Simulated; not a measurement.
Two isomers of CH7FOSi2: A = `O[SiH2][SiH2]CF`, B = `O[SiH](F)C[SiH3]`.

Program: an electronic-structure code. Geometries: PBE0-D4/def2-TZVP. ΔE: electronic, gas phase. CBS: MP2 limit from def2 TZ/QZ plus the TZ coupled-cluster correction, frozen cores. Functionals use def2-TZVPP. B3LYP here is the variant with VWN-RPA as its local correlation; programs differ in this. Each species was taken in one conformer, which may not be the lowest.

A:

```xyz
12

O    -0.877    0.460   -2.720
Si    0.262    0.172   -1.555
Si   -0.700   -0.065    0.577
C     0.629   -0.493    1.870
F     1.659    0.443    1.830
H    -1.364    1.283   -2.669
H     0.925   -1.096   -1.953
H     1.283    1.257   -1.517
H    -1.700   -1.170    0.593
H    -1.394    1.190    0.984
H     1.060   -1.481    1.678
H     0.215   -0.500    2.883
```

B:

```xyz
12

O     2.250    1.502    0.313
Si    0.928    0.891   -0.426
F    -0.128    2.064   -0.696
C     0.056   -0.404    0.568
Si   -1.490   -1.120   -0.220
H     2.172    1.837    1.208
H     1.403    0.396   -1.733
H     0.764   -1.220    0.753
H    -0.218    0.011    1.546
H    -1.986   -2.275    0.574
H    -1.190   -1.590   -1.599
H    -2.560   -0.092   -0.289
```

**Question.** Which isomer does CCSD(T)/CBS put lower? Give the gap. (An estimate is asked.)

**Answer.** Computed: B, by 298.8 kJ/mol.

**Question.** Give E(B) − E(A) in kJ/mol with ωB97M-V, B3LYP-D4, CCSD/def2-TZVPP, HF/def2-TZVPP, CCSD(T)/def2-TZVPP, MP2/def2-TZVPP, PBE-D4. (Best estimate.)

**Answer.** Computed: ωB97M-V -296.5, B3LYP-D4 -282.3, CCSD/def2-TZVPP -297.4, HF/def2-TZVPP -298.9, CCSD(T)/def2-TZVPP -296.0, MP2/def2-TZVPP -313.8, PBE-D4 -263.9. None reverses the order clearly.

Largest T1 diagnostic: 0.012.

From PBE to PBE0 (25 % exact exchange), in def2-TZVPP and without D4, E(B) − E(A) moves by −13.5 kJ/mol.

Wall-clock times of runs on species here (12 atoms): PBE-D4/def2-TZVPP single point (2 runs), 3.1 to 4.1 s each; PBE0-D4/def2-TZVPP single point (2 runs), 3.8 to 5.5 s each; B3LYP-D4/def2-TZVPP single point (2 runs), 6.5 to 9 s each; wB97M-V/def2-TZVPP single point (2 runs), 15 to 21 s each; PBE0-D4/def2-TZVP relaxation (2 runs), 54 to 72 s each; CCSD(T)/def2-TZVPP single point (2 runs), 4.4 to 4.8 min each. They ran on 4 threads of Arm Neoverse V1. The hosts were shared with other jobs. The program was a development build.
